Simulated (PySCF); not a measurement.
PySCF input (M06-2X/def2-TZVPD):

```python
from pyscf import gto, scf, dft

mol = gto.M(
    atom='''
    Sn    0.00019442   -0.00062559   -0.09401605
    H     0.38164480    0.04040989    2.35103559
    H    -0.39136591   -0.00913060    2.34976667
    ''',
    basis='def2-tzvpd',
    ecp='def2-tzvp',
    charge=1,
    spin=1,
    verbose=4,
)

mf = dft.UKS(mol, xc='m062x').density_fit(auxbasis='def2-universal-jkfit')
mf.grids.level = 4
mf.conv_tol = 1e-9
mf.max_cycle = 100
mf.max_memory = 1500
mf.kernel()
if not mf.converged:
    mf = mf.newton()
    mf.kernel(mf.make_rdm1())
for _ in range(2):
    mo, _, stable, _ = mf.stability(return_status=True)
    if stable:
        break
    mf.kernel(mf.make_rdm1(mo, mf.mo_occ))
mf.analyze()
```

End of the output:

```
Extra cycle  E= -215.107891237617  delta_E= -7.36e-12  |g|= 8.88e-07  |ddm|= 5.78e-06
converged SCF energy = -215.107891237617  <S^2> = 0.75470421  2S+1 = 2.0046987
uhf_internal: lowest eigs of H = [0.00472828 0.06294095 0.38430974]
<class 'pyscf.df.df_jk.DFUKS'> wavefunction is stable in the internal stability analysis
**** SCF Summaries ****
Total Energy =                        -215.107891237616826
Nuclear Repulsion Energy =              10.090881126256759
One-electron Energy =                 -390.882527265550095
Two-electron Energy =                  165.683754901676508
Two-electron Coulomb Energy =          184.130557426098676
DFT Exchange-Correlation Energy =      -18.446802524422175
HOMO-LUMO gap [eV] =                     4.205860793495290
**** MO energy ****
                             alpha | beta                alpha | beta
MO #1   energy= -5.60116300756837  | -5.59998858268425  occ= 1 | 1
MO #2   energy= -3.91676914752081  | -3.91748879856965  occ= 1 | 1
MO #3   energy= -3.91603204668787  | -3.91668188100202  occ= 1 | 1
MO #4   energy= -3.90679550186716  | -3.90123206910837  occ= 1 | 1
MO #5   energy= -1.42862828038556  | -1.42911510474412  occ= 1 | 1
MO #6   energy= -1.42844406348207  | -1.42891059395886  occ= 1 | 1
MO #7   energy= -1.41978288270647  | -1.41507300939082  occ= 1 | 1
MO #8   energy= -1.4192186144472   | -1.41435986052244  occ= 1 | 1
MO #9   energy= -1.41810729489447  | -1.41010692519415  occ= 1 | 1
MO #10  energy= -0.779323381460434 | -0.761882816320855 occ= 1 | 1
MO #11  energy= -0.68631604615654  | -0.646171645337537 occ= 1 | 1
MO #12  energy= -0.45390012075783  | -0.299337586148089 occ= 1 | 0
MO #13  energy= -0.304842402771364 | -0.279287966691649 occ= 0 | 0
MO #14  energy= -0.273564972472528 | -0.264020499599732 occ= 0 | 0
MO #15  energy= -0.126336367122165 | -0.139526631449105 occ= 0 | 0
MO #16  energy= -0.119386763448747 | -0.132280426152972 occ= 0 | 0
MO #17  energy= -0.0976539546907773 | -0.106171505298213 occ= 0 | 0
MO #18  energy= -0.0800862028968323 | -0.0956020589921772 occ= 0 | 0
MO #19  energy= -0.0785067366796076 | -0.0953986595613663 occ= 0 | 0
MO #20  energy= -0.069540773875767 | -0.0714830667152384 occ= 0 | 0
MO #21  energy= -0.0508827097268122 | -0.0547979038079269 occ= 0 | 0
MO #22  energy= -0.0488102571345785 | -0.0492405679168678 occ= 0 | 0
MO #23  energy= -0.041073170515955 | -0.0445926425968768 occ= 0 | 0
MO #24  energy= -0.00527474357803914 | -0.0119748445771188 occ= 0 | 0
MO #25  energy= 0.029947205668968  | 0.0332561835990317 occ= 0 | 0
MO #26  energy= 0.0501263691066685 | 0.0389675192127221 occ= 0 | 0
MO #27  energy= 0.0596972984852355 | 0.0734875703062192 occ= 0 | 0
MO #28  energy= 0.0833040455221452 | 0.0879835043200128 occ= 0 | 0
MO #29  energy= 0.0904219989615902 | 0.0935202906059349 occ= 0 | 0
MO #30  energy= 0.0942701469363576 | 0.0941157307980599 occ= 0 | 0
MO #31  energy= 0.110269664039848  | 0.106764948256839  occ= 0 | 0
MO #32  energy= 0.114969250262876  | 0.112381501886119  occ= 0 | 0
MO #33  energy= 0.124205308522598  | 0.128414367343179  occ= 0 | 0
MO #34  energy= 0.16708033920364   | 0.177152144566762  occ= 0 | 0
MO #35  energy= 0.190477387796347  | 0.189309937534859  occ= 0 | 0
MO #36  energy= 0.231082829665268  | 0.195339846664995  occ= 0 | 0
MO #37  energy= 0.304852092562556  | 0.297282261298563  occ= 0 | 0
MO #38  energy= 0.505126888222724  | 0.506731097618026  occ= 0 | 0
MO #39  energy= 0.506764424272219  | 0.514675784130985  occ= 0 | 0
MO #40  energy= 0.514012057898135  | 0.515662204246503  occ= 0 | 0
MO #41  energy= 0.519441907208841  | 0.532188288010598  occ= 0 | 0
MO #42  energy= 0.526253906207519  | 0.533093301482604  occ= 0 | 0
MO #43  energy= 0.5272379649541    | 0.545364692423134  occ= 0 | 0
MO #44  energy= 0.535184064208238  | 0.54567726026113   occ= 0 | 0
MO #45  energy= 0.537322579448632  | 0.550433579154879  occ= 0 | 0
MO #46  energy= 0.590804050610068  | 0.605504654236789  occ= 0 | 0
MO #47  energy= 0.60371284369965   | 0.60707066114175   occ= 0 | 0
MO #48  energy= 0.644192135877092  | 0.63975661847347   occ= 0 | 0
MO #49  energy= 0.986361862010088  | 0.986690898357194  occ= 0 | 0
MO #50  energy= 0.989369754539129  | 0.996949614006009  occ= 0 | 0
MO #51  energy= 0.991983602261137  | 0.999148407365698  occ= 0 | 0
MO #52  energy= 1.02594585103476   | 1.02699376174418   occ= 0 | 0
MO #53  energy= 1.03783122148903   | 1.03841786712428   occ= 0 | 0
MO #54  energy= 1.30202348142976   | 1.32797161573358   occ= 0 | 0
MO #55  energy= 1.43874187299775   | 1.45920772292587   occ= 0 | 0
MO #56  energy= 1.54832979546111   | 1.54869906147768   occ= 0 | 0
MO #57  energy= 1.78509413122042   | 1.78765448619261   occ= 0 | 0
MO #58  energy= 1.79973630455054   | 1.80249157350066   occ= 0 | 0
MO #59  energy= 2.03357972126607   | 2.02965563780844   occ= 0 | 0
MO #60  energy= 2.03948668585574   | 2.03463148491594   occ= 0 | 0
MO #61  energy= 2.04444074018886   | 2.038156810743     occ= 0 | 0
MO #62  energy= 2.04737221489927   | 2.03933779696522   occ= 0 | 0
MO #63  energy= 2.04797191973019   | 2.0396845291442    occ= 0 | 0
MO #64  energy= 2.13096878118312   | 2.12763727095013   occ= 0 | 0
MO #65  energy= 2.14111691490275   | 2.14054702409744   occ= 0 | 0
MO #66  energy= 2.27589068289297   | 2.28366113210957   occ= 0 | 0
MO #67  energy= 2.58773499607373   | 2.60372550676802   occ= 0 | 0
MO #68  energy= 2.81763197934541   | 2.81759129303027   occ= 0 | 0
MO #69  energy= 3.3989723575652    | 3.50273442701004   occ= 0 | 0
MO #70  energy= 35.7582222738431   | 35.7580790499423   occ= 0 | 0
MO #71  energy= 36.4334602201591   | 36.4332492203771   occ= 0 | 0
MO #72  energy= 36.4512518608983   | 36.4549164854935   occ= 0 | 0
MO #73  energy= 36.5197856262517   | 36.5195073720817   occ= 0 | 0
MO #74  energy= 112.748009412565   | 112.740148326061   occ= 0 | 0

To work with the spin densities directly, `use mulliken_meta_spin()` only printing them here.

 ** Mulliken spin pop alpha/beta on meta-lowdin orthogonal AOs **
 ** Mulliken Spin Density (per AO)  **
spin_pop of  0 Sn 4s       -0.00006
spin_pop of  0 Sn 5s       -0.00152
spin_pop of  0 Sn 6s        0.00184
spin_pop of  0 Sn 7s       -0.00031
spin_pop of  0 Sn 8s        0.00036
spin_pop of  0 Sn 9s       -0.00002
spin_pop of  0 Sn 10s       -0.00000
spin_pop of  0 Sn 4px       0.00000
spin_pop of  0 Sn 4py       0.00914
spin_pop of  0 Sn 4pz      -0.00005
spin_pop of  0 Sn 5px      -0.00033
spin_pop of  0 Sn 5py       0.00076
spin_pop of  0 Sn 5pz       0.00006
spin_pop of  0 Sn 6px       0.00017
spin_pop of  0 Sn 6py       0.86322
spin_pop of  0 Sn 6pz       0.00356
spin_pop of  0 Sn 7px       0.00112
spin_pop of  0 Sn 7py       0.02738
spin_pop of  0 Sn 7pz       0.00013
spin_pop of  0 Sn 8px       0.00080
spin_pop of  0 Sn 8py       0.00318
spin_pop of  0 Sn 8pz       0.00001
spin_pop of  0 Sn 4dxy     -0.00147
spin_pop of  0 Sn 4dyz     -0.00394
spin_pop of  0 Sn 4dz^2    -0.00920
[...]
```

This state (charge 1, doublet) is run at the relaxed geometry of the species with charge 2 and multiplicity 1.
